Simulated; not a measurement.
Stretching the As1–As2 bond in As2 (multiplicity 1 held). Energies count from the point at 2.104 Å.


R- and RO- levels are restricted; in cc, def2 and unpolarised 6-31G sets they are followed outwards from rest. U- levels take the lowest unrestricted solution at each point, which mixes spins at long bonds. Active spaces are followed from rest. Levels need not reach the same state.

Correlated levels freeze the cores. Filled d and f shells under p-block atoms count as core.

Run with an electronic-structure code.

```csv
level,energy at R = 8.417 Å (kcal/mol)
U-HF/cc-pVTZ,21.65
U-PBE/cc-pVTZ,97.80
R-wB97X-V/cc-pVTZ,…
U-MP2/cc-pVTZ,57.90
U-SCS-MP2/cc-pVTZ,58.27
R-CCSDT/cc-pVTZ,20.02
"CASSCF(10,8)/cc-pVTZ",…
"FIC-MRCISD on CASSCF(10,8)/cc-pVTZ",80.60
"FIC-MRCISD+Q on CASSCF(10,8)/cc-pVTZ",81.14
```

The R-CCSDT value lies far below the multireference ones because restricted coupled cluster breaks down and turns over as the triple bond is pulled apart: it is a failure of the method, not the bond's true energy.

**Question.** Some entries are withheld; supply them.

**Answer.** 
- R-wB97X-V/cc-pVTZ, energy at R = 8.417 Å (kcal/mol): 327.55
- CASSCF(10,8)/cc-pVTZ, energy at R = 8.417 Å (kcal/mol): 70.71

Doubts at one or more of the structures used: a spin-contaminated determinant (U-HF/cc-pVTZ, U-PBE/cc-pVTZ, U-MP2/cc-pVTZ, U-SCS-MP2/cc-pVTZ); a restricted determinant that unrestricted orbitals would lower (R-wB97X-V/cc-pVTZ, R-CCSDT/cc-pVTZ); other coupled-cluster roots lie near (R-CCSDT/cc-pVTZ); T1 above 0.05 (R-CCSDT/cc-pVTZ).
